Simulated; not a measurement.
Reactions of CH3F2GaO, SMILES `FC(F)[O][GaH2]`.

Isolated molecules relaxed with PBE0-D4/def2-TZVP; ΔE leaves out vibrations. CCSD(T)/CBS adds triple-zeta CCSD(T) − MP2 to the extrapolated MP2 energy (def2 sets, frozen cores). This one scheme is used for every species, atoms too. For atomizations the MP2-based limit and the directly extrapolated one differ by several kJ/mol either way, and by 10 to 25 for some Ge, Se and Sn compounds, so smaller differences from it don't rank the levels. DFT in def2-TZVPP. B3LYP here is the variant with VWN-RPA as its local correlation; programs differ in this. No spin–orbit coupling; open shells (•) take unrestricted orbitals. Spin–orbit coupling would lower the free atoms: a little for C, F, O; clearly for Ga. Bonds to Ga are less sure, by a few kJ/mol each and by 10 to 20 or more in all where they break to atoms, as the def2 sets lack core-valence functions. Scalar relativity is left out up to krypton. One conformer a species, not always the lowest. Close contacts that the SMILES don't draw, and that count in the energies: Ga···F 2.23 Å in `FC(F)[O][GaH2]`; Ga···O 2.28 Å in `O[SiH](F)[O][GaH2]`; Ga···O 2.21 Å in `OB[NH][GaH2]`.

```
                                                                   reaction  CCSD(T)/CBS(def2) (kJ/mol)
                                  `FC(F)[O][GaH2]` → `F[C]F` + `[OH][GaH2]`                           ?
                        `FC(F)[O][GaH2]` + `FCS` → `FC[S][GaH2]` + `OC(F)F`                         -25
                             `FC(F)[O][GaH2]` → C• + 2 F• + Ga• + 3 H• + O•                        2749
                                 `FC(F)[O][GaH2]` → `[GaH2]`• + `[O]C(F)F`•                         487
              `FC(F)[O][GaH2]` + `[GaH3]` → `F[CH](F)[GaH2]` + `[OH][GaH2]`                          27
     `FC(F)[O][GaH2]` + `[CH3][AlH][SH]` → `[CH3][AlH][S][GaH2]` + `OC(F)F`                           ?
          `FC(F)[O][GaH2]` + `O[SiH](O)F` → `O[SiH](F)[O][GaH2]` + `OC(F)F`                           ?
`FC(F)[O][GaH2]` + `F[SiH2]N[SiH3]` → `F[SiH2][N]([SiH3])[GaH2]` + `OC(F)F`                           8
                     `FC(F)[O][GaH2]` + `CNBO` → `OB[NH][GaH2]` + `COC(F)F`                          52
                 `FC(F)[O][GaH2]` + `CC(O)F` → `CC(F)OC(F)F` + `[OH][GaH2]`                          13
```

Problem. Fill in the missing values. (An estimate is asked.)

Solution. Computed: `FC(F)[O][GaH2]` → `F[C]F` + `[OH][GaH2]`: +261.5 kJ/mol; `FC(F)[O][GaH2]` + `[CH3][AlH][SH]` → `[CH3][AlH][S][GaH2]` + `OC(F)F`: -31.1 kJ/mol; `FC(F)[O][GaH2]` + `O[SiH](O)F` → `O[SiH](F)[O][GaH2]` + `OC(F)F`: -16.1 kJ/mol.

Largest T1 diagnostic: 0.017, for `F[C]F`.

Wall times of runs on species here (3 to 12 atoms): PBE0-D4/def2-TZVPP single point (21 runs), 0.75 to 13 s each on 2 to 4 threads, plus one NVIDIA H100 GPU for one of the runs; PBE0-D4/def2-TZVP relaxation (21 runs), 2.3 s to 2.9 min each on 2 to 4 threads, plus one NVIDIA H100 GPU for 3 of the runs; CCSD(T)/def2-TZVPP single point (21 runs), 2 s to 9.5 min each on 2 to 4 threads, plus one NVIDIA H100 GPU for 4 of the runs; PBE0-D4/def2-TZVP vibrational analysis (19 runs), 4.8 s to 3.9 min each on 2 to 4 threads, plus one NVIDIA H100 GPU for 2 of the runs. They ran on various AMD EPYC, Arm Neoverse and Intel Xeon processors (where recorded). Some hosts and some GPUs were shared, and the program was a development build.
